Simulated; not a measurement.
`[SiH3]O[Si]Br` and `CS[Si]O[SiH3]` differ in one atom or group.

PBE0-D4/def2-TZVP geometries, multiplicity 1. Each molecule was computed in one conformer, which needn't be the lowest.

Scalar relativity is left out up to krypton.

```csv
property,`[SiH3]O[Si]Br`
HOMO–LUMO gap (PBE/def2-TZVPP) / eV,3.30
HOMO–LUMO gap (B3LYP/def2-TZVPP) / eV,4.79
HOMO energy (ωB97M-V/def2-TZVPP) / eV,-9.48
LUMO energy (B3LYP/def2-TZVPP) / eV,-2.45
HOMO–LUMO gap (PBE0/def2-TZVPP) / eV,5.15
HOMO energy (PBE0/def2-TZVPP) / eV,-7.43
```

Problem. Give the same properties after the change, and the shifts. (Estimate.)

Solution. The program gave:
```csv
property,`CS[Si]O[SiH3]`,shift
HOMO–LUMO gap (PBE/def2-TZVPP) / eV,3.24,-0.06
HOMO–LUMO gap (B3LYP/def2-TZVPP) / eV,4.73,-0.06
HOMO energy (ωB97M-V/def2-TZVPP) / eV,-8.77,0.71
LUMO energy (B3LYP/def2-TZVPP) / eV,-1.78,0.67
HOMO–LUMO gap (PBE0/def2-TZVPP) / eV,5.08,-0.07
HOMO energy (PBE0/def2-TZVPP) / eV,-6.70,0.73
```

With PBE0 the HOMO rises by 0.73 eV and the LUMO rises by 0.66 eV, so the gap narrows by about 0.07 eV. PBE moves the HOMO by 0.73 eV and ωB97M-V by 0.71 eV. The zero-point energy changes by 100.4 kJ/mol with +12 modes.

B3LYP here is the variant with VWN-RPA as its local correlation; programs differ in this.

Spin–orbit coupling is left out; it splits and shifts lone-pair levels of the heavy atoms by tenths of an eV.

Positive LUMOs are unbound, so they and the gaps depend on the basis.

Wall times of runs on species here (7 to 11 atoms): PBE0-D4/def2-TZVPP single point (2 runs), 2.9 to 3.9 s each; B97M-V/def2-TZVPP single point (2 runs), 6 to 9.5 s each; PBE0-D4/def2-TZVP relaxation (2 runs), 39 to 46 s each; PBE0-D4/def2-TZVP vibrational analysis (2 runs), 2.1 to 2.3 min each. They ran on 2 to 4 threads of Intel Xeon Platinum 8488C (where recorded). Some hosts were shared with other jobs. The program was a development build.
